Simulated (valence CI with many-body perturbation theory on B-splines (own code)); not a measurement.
Forbidden lines of Mt36+

Computed by configuration interaction combined with many-body perturbation theory (CI+MBPT): five valence electrons over a frozen Dirac-Fock core [Xe] 4f14, a basis of 7 s, 7 p, 8 d, 6 f, 4 g, 1 h functions for each j, with the one-electron correlation potential Σ1, the two-electron term Σ2, the three-electron term Σ3, Breit, model QED; selected CI, second order for the rest, scaled by the run's own slope (own B-spline code, finite nucleus).

The last digits are not significant, and no measured levels were compared; by estimate large intervals hold to a few tenths of a per cent, small ones and those within an open d or f shell to about a per cent. Excitations out of the core, of the other parity, are not computed and may begin above about 123 eV (a cautious bound); beyond it only levels of the ground parity were kept, without lifetimes.

Lines 1 to 50 of 120 in falling wavelength, among levels below 122.53 eV, chosen from the decays that carry over 1 % of a level's rate. Wavelengths and rates use the calculated energies. Electric multipoles are in the length gauge, E1 and E2 with the static RPA response of the core. S is in atomic units (e²a₀⁴ for E2 and M2, e²a₀⁶ for E3), for M1 in squared Bohr magnetons. Weak lines are less certain than strong ones. Lines between different terms over intervals too small for the method are left out, as are lines whose strength nearly cancels. The highest levels of a list are the least certain.

Levels are named by their leading jj configuration (3d3/2^4 stands for four electrons in 3d with j = 3/2), which in mixed levels can hold well under half, so a name can repeat and another be missing. Letters in brackets count levels of one name in rising energy.

| λ vac (nm) | Upper | Lower | Type | A (s⁻¹) | S (a.u.) |
| --- | --- | --- | --- | --- | --- |
| 1364 | (5d3/2^3 5d5/2^2) J=11/2 | (5d3/2^3 5d5/2^2) J=7/2 [a] | E2 | 5.06e-07 | 2.56e-03 |
| 919.6 | (5d3/2^3 5d5/2^2) J=9/2 | (5d3/2^3 5d5/2^2) J=11/2 | M1 | 9.07e+00 | 2.62e+00 |
| 549.4 | (5d3/2^3 5d5/2^2) J=9/2 | (5d3/2^3 5d5/2^2) J=7/2 [a] | M1 | 5.02e+01 | 3.09e+00 |
| 307.0 | (5d3/2^3 5d5/2^2) J=1/2 | (5d3/2^3 5d5/2^2) J=3/2 [a] | M1 | 6.15e+02 | 1.32e+00 |
| 272.0 | (5d3/2^3 5d5/2^2) J=7/2 [b] | (5d3/2^3 5d5/2^2) J=7/2 [a] | M1 | 8.18e+01 | 4.88e-01 |
| 181.3 | (5d3/2^3 5d5/2^2) J=5/2 [b] | (5d3/2^3 5d5/2^2) J=5/2 [a] | M1 | 9.71e+02 | 1.29e+00 |
| 130.0 | (5d3/2^3 5d5/2^2) J=3/2 [b] | (5d3/2^3 5d5/2^2) J=3/2 [a] | M1 | 7.03e+02 | 2.29e-01 |
| 91.50 | (5d3/2^3 5d5/2^2) J=3/2 [b] | (5d3/2^3 5d5/2^2) J=5/2 [a] | M1 | 5.12e+02 | 5.81e-02 |
| 53.23 | (5d3/2^2 5d5/2^3) J=1/2 [a] | (5d3/2^3 5d5/2^2) J=3/2 [b] | M1 | 3.62e+04 | 4.04e-01 |
| 51.51 | (5d3/2^2 5d5/2^3) J=3/2 [a] | (5d3/2^3 5d5/2^2) J=3/2 [b] | M1 | 1.83e+04 | 3.72e-01 |
| 51.09 | (5d3/2^2 5d5/2^3) J=5/2 [b] | (5d3/2^3 5d5/2^2) J=3/2 [b] | M1 | 1.88e+04 | 5.59e-01 |
| 47.56 | (5d3/2 5d5/2^4) J=11/2 | (5d3/2^2 5d5/2^3) J=9/2 [c] | M1 | 7.11e+03 | 3.41e-01 |
| 45.68 | (5d3/2^2 5d5/2^3) J=5/2 [c] | (5d3/2^3 5d5/2^2) J=3/2 [b] | M1 | 1.02e+05 | 2.17e+00 |
| 44.68 | (5d3/2^2 5d5/2^3) J=9/2 [a] | (5d3/2^3 5d5/2^2) J=7/2 [b] | M1 | 4.01e+04 | 1.32e+00 |
| 44.23 | (5d3/2^2 5d5/2^3) J=7/2 [a] | (5d3/2^3 5d5/2^2) J=5/2 [b] | M1 | 6.93e+04 | 1.78e+00 |
| 44.20 | (5d3/2^2 5d5/2^3) J=5/2 [a] | (5d3/2^3 5d5/2^2) J=3/2 [a] | M1 | 2.03e+04 | 3.90e-01 |
| 43.45 | (5d3/2^2 5d5/2^3) J=5/2 [a] | (5d3/2^3 5d5/2^2) J=7/2 [a] | M1 | 4.53e+04 | 8.27e-01 |
| 43.21 | (5d3/2 5d5/2^4) J=3/2 [a] | (5d3/2^2 5d5/2^3) J=1/2 [b] | M1 | 2.00e+04 | 2.40e-01 |
| 43.06 | (5d3/2^2 5d5/2^3) J=1/2 [a] | (5d3/2^3 5d5/2^2) J=1/2 | M1 | 1.38e+05 | 8.15e-01 |
| 42.90 | (5d3/2^3 5d5/2^2) J=5/2 [a] | (5d3/2^4 5d5/2) J=5/2 | M1 | 3.85e+05 | 6.77e+00 |
| 42.68 | (5d3/2^2 5d5/2^3) J=1/2 [b] | (5d3/2^3 5d5/2^2) J=3/2 [b] | M1 | 1.40e+04 | 8.05e-02 |
| 42.63 | (5d3/2^2 5d5/2^3) J=7/2 [a] | (5d3/2^3 5d5/2^2) J=9/2 | M1 | 9.60e+04 | 2.20e+00 |
| 41.93 | (5d3/2^2 5d5/2^3) J=3/2 [a] | (5d3/2^3 5d5/2^2) J=1/2 | M1 | 3.65e+04 | 4.00e-01 |
| 41.77 | (5d3/2^2 5d5/2^3) J=11/2 | (5d3/2^3 5d5/2^2) J=9/2 | M1 | 4.24e+04 | 1.38e+00 |
| 41.70 | (5d3/2^2 5d5/2^3) J=5/2 [b] | (5d3/2^3 5d5/2^2) J=7/2 [b] | M1 | 4.40e+04 | 7.10e-01 |
| 41.46 | (5d3/2 5d5/2^4) J=7/2 [b] | (5d3/2^2 5d5/2^3) J=9/2 [c] | M1 | 9.86e+04 | 2.08e+00 |
| 41.38 | (5d3/2 5d5/2^4) J=7/2 [a] | (5d3/2^2 5d5/2^3) J=5/2 [c] | M1 | 7.37e+04 | 1.55e+00 |
| 41.26 | (5d3/2^2 5d5/2^3) J=9/2 [a] | (5d3/2^3 5d5/2^2) J=9/2 | M1 | 3.81e+03 | 9.93e-02 |
| 41.20 | (5d3/2 5d5/2^4) J=5/2 [a] | (5d3/2^2 5d5/2^3) J=3/2 [a] | M1 | 8.44e+04 | 1.31e+00 |
| 41.01 | (5d3/2 5d5/2^4) J=9/2 | (5d3/2^2 5d5/2^3) J=7/2 [c] | M1 | 5.63e+04 | 1.44e+00 |
| 40.51 | (5d3/2 5d5/2^4) J=3/2 [a] | (5d3/2^2 5d5/2^3) J=5/2 [c] | M1 | 7.75e+04 | 7.64e-01 |
| 40.28 | (5d3/2^2 5d5/2^3) J=3/2 [a] | (5d3/2^3 5d5/2^2) J=5/2 [b] | M1 | 1.22e+05 | 1.18e+00 |
| 40.23 | (5d3/2 5d5/2^4) J=7/2 [a] | (5d3/2^2 5d5/2^3) J=9/2 [b] | M1 | 6.45e+04 | 1.25e+00 |
| 40.02 | (5d3/2^2 5d5/2^3) J=5/2 [b] | (5d3/2^3 5d5/2^2) J=5/2 [b] | M1 | 1.42e+05 | 2.02e+00 |
| 39.96 | (5d3/2^2 5d5/2^3) J=11/2 | (5d3/2^3 5d5/2^2) J=11/2 | M1 | 2.47e+05 | 7.01e+00 |
| 39.56 | (5d3/2^2 5d5/2^3) J=7/2 [a] | (5d3/2^3 5d5/2^2) J=7/2 [a] | M1 | 1.56e+05 | 2.87e+00 |
| 39.49 | (5d3/2^2 5d5/2^3) J=9/2 [a] | (5d3/2^3 5d5/2^2) J=11/2 | M1 | 9.52e+04 | 2.17e+00 |
| 39.36 | (5d3/2 5d5/2^4) J=5/2 [b] | (5d3/2^2 5d5/2^3) J=7/2 [c] | M1 | 3.97e+04 | 5.38e-01 |
| 39.05 | (5d3/2^2 5d5/2^3) J=9/2 [b] | (5d3/2^3 5d5/2^2) J=7/2 [b] | M1 | 4.15e+04 | 9.16e-01 |
| 39.04 | (5d3/2 5d5/2^4) J=11/2 | (5d3/2^2 5d5/2^3) J=9/2 [b] | M1 | 5.65e+04 | 1.50e+00 |
| 38.67 | (5d3/2^2 5d5/2^3) J=5/2 [a] | (5d3/2^3 5d5/2^2) J=5/2 [a] | M1 | 6.76e+05 | 8.69e+00 |
| 38.42 | (5d3/2^2 5d5/2^3) J=7/2 [b] | (5d3/2^3 5d5/2^2) J=7/2 [b] | M1 | 4.84e+04 | 8.13e-01 |
| 38.38 | (5d3/2^2 5d5/2^3) J=9/2 [a] | (5d3/2^3 5d5/2^2) J=7/2 [a] | M1 | 1.49e+05 | 3.13e+00 |
| 38.24 | (5d3/2^3 5d5/2^2) J=7/2 [a] | (5d3/2^4 5d5/2) J=5/2 | M1 | 1.78e+05 | 2.94e+00 |
| 38.02 | (5d3/2^2 5d5/2^3) J=5/2 [c] | (5d3/2^3 5d5/2^2) J=7/2 [b] | M1 | 1.41e+05 | 1.73e+00 |
| 37.92 | (5d3/2^2 5d5/2^3) J=3/2 [b] | (5d3/2^3 5d5/2^2) J=1/2 | M1 | 2.43e+04 | 1.96e-01 |
| 37.76 | (5d3/2^2 5d5/2^3) J=1/2 [a] | (5d3/2^3 5d5/2^2) J=3/2 [a] | M1 | 3.66e+05 | 1.46e+00 |
| 37.76 | (5d3/2 5d5/2^4) J=7/2 [a] | (5d3/2^2 5d5/2^3) J=5/2 [b] | M1 | 1.20e+05 | 1.92e+00 |
| 37.75 | (5d3/2 5d5/2^4) J=5/2 [a] | (5d3/2^2 5d5/2^3) J=7/2 [a] | M1 | 1.77e+05 | 2.11e+00 |
| 37.72 | (5d3/2 5d5/2^4) J=9/2 | (5d3/2^2 5d5/2^3) J=7/2 [b] | M1 | 7.07e+04 | 1.41e+00 |

Cost: the run behind this needed 11 min on one thread of Intel Xeon at 2.3 GHz. The host was shared, so the time is rough.
